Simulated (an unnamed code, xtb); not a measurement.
## Isomers of C5H6Se in order of energy

7 gas-phase structures of C5H6Se, from a drawn sample of its isomers (lower ones may exist). Each was relaxed with GFN2-xTB; where two conformers were screened, the lower at r2SCAN-D4/def2-SVP is listed:

A. `C#C/C=C\C[SeH]`, a singlet
B. `C#CC(=C)[Se]C`, a singlet
C. `C#CCC(C)=[Se]`, a singlet
D. `C#C[C@@H]1CC[Se]1`, a singlet
E. `C#C/C=C\[Se]C`, a singlet
F. `C#CC[Se]C=C`, a singlet
G. `CCC#CC=[Se]`, a singlet

Make a reasoned guess at their ranking by r2SCAN-D4/def2-SVP single-point energy.

Calculated order at r2SCAN-D4/def2-SVP: G (0.0), A (6.0), C (7.3), D (8.5), E (8.7), B (10.0), F (15.8) kcal/mol. Less than 1 kcal/mol parts D and E, so the order within that pair means little.

Energies above the lowest of each column, in kcal/mol; the last columns are at B3LYP-D3(BJ)/def2-SVP geometries and were run for some of them only (a dash: not run or not comparable):

| structure | GFN2-xTB | HF/STO-3G | r2SCAN-D4/def2-SVP | B3LYP-D3(BJ)/def2-SVP | CCSD(T)/def2-SVP + ΔMP2/def2-TZVPP |
| --- | --- | --- | --- | --- | --- |
| G | 0.0 | 16.4 | 0.0 | 0.0 | 0.0 |
| A | 14.0 | 26.9 | 6.0 | 3.8 | 1.7 |
| C | 5.8 | 24.1 | 7.3 | 6.2 | 2.6 |
| D | 6.3 | 0.0 | 8.5 | 7.0 | 1.1 |
| E | 17.6 | 23.0 | 8.7 | 7.2 | 4.3 |
| B | 17.9 | 22.5 | 10.0 | 8.1 | – |
| F | 22.2 | 27.5 | 15.8 | – | – |

CCSD(T)/def2-SVP + ΔMP2/def2-TZVPP puts G lowest of those it was run on; HF/STO-3G picks D. CCSD(T)/def2-SVP + ΔMP2/def2-TZVPP orders those it was run on as G (0.0), D (1.1), A (1.7), C (2.6), E (4.3) kcal/mol. Less than 1 kcal/mol parts D and A; A and C, so the order within those pairs means little. Flexible structures stand in one conformer each, not always the lowest. Frequencies (GFN2-xTB) were run for A, C, D, E, G alone. The ΔMP2 step shifts differences by up to 6.3 kcal/mol, which makes them less sure. ΔMP2 is the change of the MP2 energy from the smaller to the larger basis.

Over these structures GFN2-xTB departs from r2SCAN-D4/def2-SVP by 4.4 kcal/mol on average once a common shift is removed. The r2SCAN-D4/def2-SVP energy: about 1.9 s on a shared host (unnamed code).

Hardware for the timed runs behind this: 4 threads of Arm Neoverse V1. The machines were shared, and the unnamed code was a development build.
